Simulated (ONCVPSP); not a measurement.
# Building the ONCV potential for rubidium (Rb) (LDA (Perdew-Wang 92), scalar-relativistic).

Rb, optimised norm-conserving Vanderbilt (ONCV), made with ONCVPSP 4.0.1 (LDA (Perdew-Wang 92), scalar-relativistic). Core [Ar] 3d10, reference 4s2 4p6 5s0.75 5p0.25. Waves: 4s+5s: rc 2.65 bohr, ncon 4, nbas 8, qcut 3.8 1/bohr, 3 projectors, debl 0.9 Ha; 4p+5p: rc 2.60 bohr, ncon 3, nbas 7, qcut 5.2 1/bohr, 2 projectors; d scattering state at 0.18 Ha: rc 2.10 bohr, ncon 4, nbas 7, qcut 4.4 1/bohr, 2 projectors, debl 3.5 Ha; f scattering state at 0.1 Ha: rc 2.05 bohr, ncon 5, nbas 8, qcut 5.6 1/bohr, 2 projectors, debl 1.3 Ha. Local part: polynomial inside 1.55 bohr (lpopt 5, dvloc0 0 Ha). Core correction: none.

All-electron outer shells of the reference configuration (LDA (PZ), scalar-relativistic, ld1.x):

| shell | level (eV) | outermost node (bohr) | outermost maximum (bohr) |
| --- | --- | --- | --- |
| 3d | -104.60 | – | 0.39 |
| 4s | -32.35 | 0.62 | 1.25 |
| 4p | -16.40 | 0.64 | 1.42 |
| 5s | -2.56 | 1.78 | 4.22 |
| 5p | -0.97 | 2.20 | 6.14 |

Question: Estimate the cutoffs (Ha) at which the residual kinetic energy of the hardest occupied pseudo-wave falls to 1 and 0.1 mHa per electron.

Answer: 7.1 Ha and 8.7 Ha. The cutoffs count occupied waves only; projector 2 of the d channel, the hardest unoccupied one, needs 20 Ha at the loose tolerance.

Question: Does the potential have ghost states?

Answer: No bound ghost flagged; GHOST(+) flagged for s at 149.5 eV.

Question: Which valence shell sets the plane-wave cutoff?

Answer: 4p: 7 Ha for 1 mHa per electron, against 5 Ha for 5p.

Question: Tests: 4s2 4p6 5s1 5p0; 4s2 4p6 5s0 5p0; 4s2 4p6 5s0.5 5p0; 4s2 4p6 5s0 5p1. Which has the largest error in its energy relative to the reference configuration, and how large is it?

Answer: 4s2 4p6 5s0 5p0, with -0.2 meV (all-electron minus pseudo) on +3.88 eV.

Run time: the ONCVPSP run behind this took 5.1 s of wall time on one thread (processor not recorded).
